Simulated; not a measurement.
Species: Te3+. Configuration: [Kr] 4d9 5s2 5p2 (not the ground configuration).

Calculated with a radial shooting solver on a logarithmic mesh with Libxc functionals: Dirac Kohn-Sham, BP86, spin-unpolarised, spherical densities, finite nucleus; open shells fill j = l - 1/2 first; Fermi nuclear charge, rms radius 4.7423 fm.

Energy parts (eV):
part                       energy
total                 -184881.469
kinetic                195527.309
electron-nucleus      -447212.946
Hartree                 71589.327
exchange-correlation    -4785.160

Orbitals (lengths in bohr, moments of r in powers of bohr):
orbital  occ.  eigenvalue (eV)     <r^2>  small-component weight
1s1/2       2        -31650.85  0.001048                3.66e-02
2s1/2       2        -4886.858   0.01687                7.80e-03
2p1/2       2        -4581.469   0.01250                7.83e-03
2p3/2       4        -4306.868   0.01379                7.45e-03
3s1/2       2        -1004.873    0.1185                2.29e-03
3p1/2       2        -879.2836    0.1132                2.24e-03
3p3/2       4        -828.0819    0.1215                2.13e-03
3d3/2       4        -606.5193    0.1029                2.01e-03
3d5/2       6        -595.8098    0.1052                1.98e-03
4s1/2       2        -202.9850    0.6533                6.52e-04
4p1/2       2        -159.5711    0.7204                5.91e-04
4p3/2       4        -149.6639    0.7711                5.60e-04
4d3/2       4         -79.9536     1.030                4.24e-04
4d5/2       5         -78.4070     1.054                4.16e-04
5s1/2       2         -45.4264     3.908                1.32e-04
5p1/2       2         -34.6628     4.970                1.05e-04
5p3/2       0         -33.3089     5.282                9.93e-05
6s1/2       0         -16.9412     17.80                4.00e-05
4f5/2       0         -13.5539     7.498                8.26e-05
4f7/2       0         -13.5180     7.569                8.15e-05

The highest occupied level is 5p1/2 at -34.663 eV. Summed over all electrons, <r^2> = 35.09 bohr^2, which gives a Langevin (diamagnetic) susceptibility term of -27.8 x 10^-6 cm^3/mol.

Cost: the calculation behind this took 0.15 s on one thread (processor not recorded).
